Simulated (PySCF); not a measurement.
C3H12GaP, neutral, multiplicity 1. Atoms are numbered in the order given.

```xyz
17

Ga     0.0000     0.0000     0.5761
C     -0.9121     1.7669     0.8069
H     -0.3339     2.5967     0.3687
H     -1.0225     1.9811     1.8843
H     -1.9236     1.7762     0.3691
C      1.9862    -0.0935     0.8069
H      2.2269    -0.1051     1.8843
H      2.5000     0.7778     0.3691
H      2.4158    -1.0092     0.3687
C     -1.0741    -1.6734     0.8069
H     -1.2045    -1.8760     1.8843
H     -0.5764    -2.5540     0.3691
H     -2.0819    -1.5876     0.3687
P      0.0000     0.0000    -2.1173
H     -1.2292     0.0503    -2.8293
H      0.5710    -1.0897    -2.8293
H      0.6582     1.0394    -2.8293
```
Charge 0, spin multiplicity 1.

Coordinates come from a B3LYP-D3(BJ)/def2-SVP optimisation. The isomer is the one that the SMILES or the coordinates give; other isomers of the formula were not compared.

These are IEF-PCM-PBE0/def2-SVP (PySCF 2.14.0) values and carry that method's errors.

The values are the electrostatic part of the solvation free energy, E(continuum) − E(gas) at the gas-phase geometry, in a cavity of scaled van der Waals radii (PySCF's table); cavitation and dispersion terms are not included. A continuum can't describe solvent molecules that bind to the metal. In vacuum the orbital gap is 7.33 eV. The dipole moment in vacuum is 3.22 D.

Computed values in water (ε = 78.36), 2-propanol (ε = 19.26), dimethylsulfoxide (ε = 46.83):
| solvent | ε | ΔG(elec) (kcal/mol) | dipole (D) | gap (eV) |
|---|---|---|---|---|
| water | 78.36 | -3.9 | 4.16 | 7.98 |
| 2-propanol | 19.26 | -3.7 | 4.10 | 7.95 |
| dimethylsulfoxide | 46.83 | -3.8 | 4.14 | 7.98 |
